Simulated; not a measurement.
Mulliken charges of CH4BFGe (`[F][GeH]1[BH][CH2]1`) from PBE/def2-TZVPP (PBE0-D4/def2-TZVP geometry).

| atom | x (Å) | y (Å) | z (Å) | charge (e) |
| --- | --- | --- | --- | --- |
| F1 | -2.558 | 0.551 | 0.334 | -0.325 |
| Ge2 | -0.924 | 0.768 | -0.225 | 0.410 |
| B3 | 0.638 | 0.315 | 0.870 | -0.098 |
| C4 | 0.970 | -0.652 | -0.162 | -0.235 |
| H5 | -1.089 | 0.722 | -1.755 | 0.009 |
| H6 | 0.780 | 0.381 | 2.045 | 0.021 |
| H7 | 0.856 | -0.526 | -1.240 | 0.114 |
| H8 | 1.420 | -1.616 | 0.078 | 0.105 |

Problem. By hand: the dipole of these point charges (1 e Å = 4.8032 D).

Solution. Σ q r = (0.415, 0.043, -0.354) e Å, of length 0.547 e Å = 2.63 D.

Problem. How does the dipole of the full density compare? (Best estimate.)

Solution. Computed: (0.187, 0.035, -0.284) e Å, 1.64 D; the point charges give 1.60 times that, at 16° from its direction.

Point charges leave out the atoms' own dipoles, such as those of lone pairs, and Mulliken's split depends on the basis, so the two needn't agree.

Wall times of runs on this molecule (8 atoms): PBE0-D4/def2-TZVPP single point, 2.8 s; PBE0-D4/def2-TZVP relaxation, 30 s; PBE0-D4/def2-TZVP vibrational analysis, 1.7 min. They ran on 2 threads of Arm Neoverse V2. The hosts were shared, so the times are rough. The program was a development build.
